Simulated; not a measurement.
Reactions of `OB([SiH3])C(F)Cl`.

Isolated molecules relaxed with PBE0-D4/def2-TZVP; ΔE leaves out vibrations. CCSD(T)/CBS is the MP2 limit (def2-TZVPP, def2-QZVPP) plus CCSD(T) − MP2 in def2-TZVPP, frozen cores. This one scheme is used for every species. For Ga outer-core shells are correlated without core-valence functions, which leaves a few kJ/mol of doubt a bond. Scalar relativity is left out up to krypton. Each species was taken in one conformer, which may not be the lowest.

Problem. Order these by ΔE at CCSD(T)/CBS, lowest first. (An estimate is asked.)
A. `OB([SiH3])C(F)Cl` + `BO` → `BOC(F)Cl` + `OB[SiH3]`
B. `OB([SiH3])C(F)Cl` + `Cl[SiH]1C=C1` → `[SiH3][Si]1(Cl)C=C1` + `OBC(F)Cl`
C. `OB([SiH3])C(F)Cl` + `C[S][GaH2]` → `[SiH3]C[S][GaH2]` + `OBC(F)Cl`
D. `OB([SiH3])C(F)Cl` + `N[SiH2]S` → `N[SiH2]S[SiH3]` + `OBC(F)Cl`
E. `OB([SiH3])C(F)Cl` + `C=C[SiH2]O` → `C=C[SiH2]O[SiH3]` + `OBC(F)Cl`
F. `OB([SiH3])C(F)Cl` + `[OH][Ga]([F])[F]` → `[F][Ga]([F])[O][SiH3]` + `OBC(F)Cl`

Solution. E (-137.3 kJ/mol), F (-127.3 kJ/mol), D (-95.6 kJ/mol), B (-39.8 kJ/mol), C (-29.3 kJ/mol), A (+55.3 kJ/mol).

Largest T1 diagnostic: 0.015, for `[OH][Ga]([F])[F]`.

Wall times of runs on species here (5 to 13 atoms): PBE0-D4/def2-TZVPP single point (15 runs), 0.65 to 6 s each; PBE0-D4/def2-TZVP vibrational analysis (11 runs), 13 s to 4 min each. They ran on 2 to 4 threads of various AMD EPYC, Arm Neoverse and Intel Xeon processors (where recorded). Some hosts were shared with other jobs. The program was a development build.
